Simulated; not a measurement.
All-electron atom: Cm6+ in [Rn] 5f4.

Method: Dirac Kohn-Sham, PW91, spin-unpolarised, spherical densities, point nucleus; open shells are shared between the two j in proportion to 2j + 1; computed with a radial shooting solver on a logarithmic mesh with Libxc functionals.

Energy parts (eV):
part                       energy
total                  -853386.98
kinetic                1074901.12
electron-nucleus      -2222827.96
Hartree                 308636.97
exchange-correlation    -14097.10

Orbitals (lengths in bohr, moments of r in powers of bohr):
| orbital | occ. | eigenvalue (eV) | <1/r> | <r> | <r^4> | <r^2> |
|---|---|---|---|---|---|---|
| 1s1/2 | 2 | -128730.7 | 133.4 | 0.01278 | 1.549e-07 | 0.0002309 |
| 2s1/2 | 2 | -24504.25 | 34.02 | 0.05281 | 0.00002057 | 0.003379 |
| 2p1/2 | 2 | -23653.80 | 33.86 | 0.04253 | 0.00001163 | 0.002308 |
| 2p3/2 | 4 | -18908.38 | 23.94 | 0.05333 | 0.00002369 | 0.003469 |
| 3s1/2 | 2 | -6332.625 | 12.30 | 0.1378 | 0.0007309 | 0.02191 |
| 3p1/2 | 2 | -5947.865 | 12.18 | 0.1292 | 0.0006159 | 0.01961 |
| 3p3/2 | 4 | -4842.057 | 9.546 | 0.1486 | 0.001033 | 0.02568 |
| 3d3/2 | 4 | -4246.808 | 9.450 | 0.1278 | 0.0006461 | 0.01916 |
| 3d5/2 | 6 | -4028.353 | 8.946 | 0.1334 | 0.0007469 | 0.02076 |
| 4s1/2 | 2 | -1715.551 | 5.273 | 0.2984 | 0.01451 | 0.1007 |
| 4p1/2 | 2 | -1540.404 | 5.154 | 0.2961 | 0.01463 | 0.09993 |
| 4p3/2 | 4 | -1245.757 | 4.252 | 0.3336 | 0.02325 | 0.1265 |
| 4d3/2 | 4 | -971.3127 | 4.076 | 0.3286 | 0.02377 | 0.1244 |
| 4d5/2 | 6 | -917.9986 | 3.899 | 0.3396 | 0.02693 | 0.1326 |
| 4f5/2 | 6 | -556.7621 | 3.649 | 0.3248 | 0.02658 | 0.1230 |
| 4f7/2 | 8 | -542.3572 | 3.582 | 0.3301 | 0.02821 | 0.1270 |
| 5s1/2 | 2 | -452.2016 | 2.375 | 0.6122 | 0.2450 | 0.4190 |
| 5p1/2 | 2 | -381.9367 | 2.262 | 0.6332 | 0.2874 | 0.4502 |
| 5p3/2 | 4 | -307.9219 | 1.925 | 0.7111 | 0.4563 | 0.5672 |
| 5d3/2 | 4 | -205.1711 | 1.714 | 0.7807 | 0.7078 | 0.6906 |
| 5d5/2 | 6 | -193.9370 | 1.647 | 0.8066 | 0.8064 | 0.7370 |
| 6s1/2 | 2 | -126.9210 | 1.052 | 1.284 | 4.664 | 1.832 |
| 6p1/2 | 2 | -104.2542 | 0.9596 | 1.392 | 6.569 | 2.159 |
| 6p3/2 | 4 | -89.1774 | 0.8306 | 1.567 | 10.47 | 2.732 |
| 5f5/2 | 1.71429 | -81.3026 | 1.223 | 1.061 | 2.959 | 1.315 |
| 5f7/2 | 2.28571 | -79.5544 | 1.200 | 1.080 | 3.175 | 1.362 |

The highest occupied level is 5f7/2 at -79.554 eV. Summed over all electrons, <r^2> = 39.83 bohr^2, which gives a Langevin (diamagnetic) susceptibility term of -31.5 x 10^-6 cm^3/mol. The density falls to 0.001 e/bohr^3 at r = 3.07 bohr.

The run behind this took 0.28 s of wall time on one thread (processor not recorded).
